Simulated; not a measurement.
Reactions of CH$_{3}$ClSi (`C[Si]Cl`).

Computed with an electronic-structure code on PBE0-D4/def2-TZVP structures; ΔE is electronic, products minus reactants. CCSD(T)/CBS is the MP2 limit (def2-TZVPP, def2-QZVPP) plus CCSD(T) − MP2 in def2-TZVPP, frozen cores. This one scheme is used for every species. Functionals use def2-TZVPP. Elements past krypton have def2 core potentials. For Sn outer-core shells are correlated without core-valence functions, which leaves a few kJ/mol of doubt a bond. Each species was taken in one conformer, which may not be the lowest.

| reaction | CCSD(T)/CBS(def2) (eV) |
| --- | --- |
| `C[Si]Cl` + `BO[SiH2]S` → `BO[SiH2]SC` + `[SiH]Cl` | 0.69 |
| `C[Si]Cl` + `[OH][SnH2][OH]` → `[CH3][SnH]([OH])[OH]` + `[SiH]Cl` | ? |
| `C[Si]Cl` + ethane → `CC[Si]C` + HCl | 1.58 |
| `C[Si]Cl` + H–F → `F[Si]Cl` + CH₄ | -1.89 |
| `C[Si]Cl` + tert-butanol → `CC(C)(C)O[Si]Cl` + CH₄ | -1.67 |

Problem. Fill in the missing values. (An estimate is asked.)

Solution. The calculation gave: `C[Si]Cl` + `[OH][SnH2][OH]` → `[CH3][SnH]([OH])[OH]` + `[SiH]Cl`: +0.13 eV.

Largest T1 diagnostic: 0.014, for `[OH][SnH2][OH]`.

Wall times of runs on species here: PBE0-D4/def2-TZVP vibrational analysis (12 runs), 1.2 s to 2.6 min each. They ran on 2 to 4 threads of various AMD EPYC, Arm Neoverse and Intel Xeon processors (where recorded), plus one NVIDIA H100 GPU for one of the runs. Some shared hosts and GPUs; development build.
